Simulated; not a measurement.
The helium ion He+, configuration 1s0.75 2p0.25 (fractional occupations, a model configuration). All-electron calculation, non-relativistic Kohn-Sham, r2SCAN, spin-polarised, spherical densities, point nucleus; open shells are filled with parallel spins first; meta-GGA in the generalised Kohn-Sham scheme. Program: a radial shooting solver on a logarithmic mesh with Libxc functionals.

Radial electron density D(r) = 4 pi r^2 rho(r):

r (bohr)  D(r) (e/bohr)
0.07375          0.1024
0.08118          0.1204
0.08936          0.1412
0.09836          0.1649
0.1091           0.1944
0.1201           0.2253
0.1322           0.2599
0.1456           0.2983
0.1615           0.3443
0.1778           0.3905
0.1957           0.4399
0.2154           0.4919
0.2371           0.5456
0.2631           0.6043
0.2896           0.6572
0.3188           0.7069
0.3509           0.7514
0.3894           0.7908
0.4286           0.8166
0.4718           0.8299
0.5194           0.8287
0.5763           0.8097
0.6344           0.7755
0.6983           0.7260
0.7686           0.6632
0.8529           0.5836
0.9388           0.5039
1.033            0.4229
1.138            0.3451
1.262            0.2690
1.389            0.2097
1.529            0.1628
1.684            0.1284
1.853            0.1054
2.056           0.09040
2.263           0.08281
2.491           0.07844
2.743           0.07502
3.043           0.07052
3.35            0.06467
3.687           0.05697
4.059           0.04780
4.504           0.03707
4.957           0.02743
5.457           0.01890
6.007           0.01204
6.665          0.006701
7.337          0.003537
8.076          0.001684
8.89          0.0007177
9.864         0.0002486

D(r) has 1 maximum, at r = 0.491 bohr.

The run behind this took 0.06 s of wall time on one thread (processor not recorded).
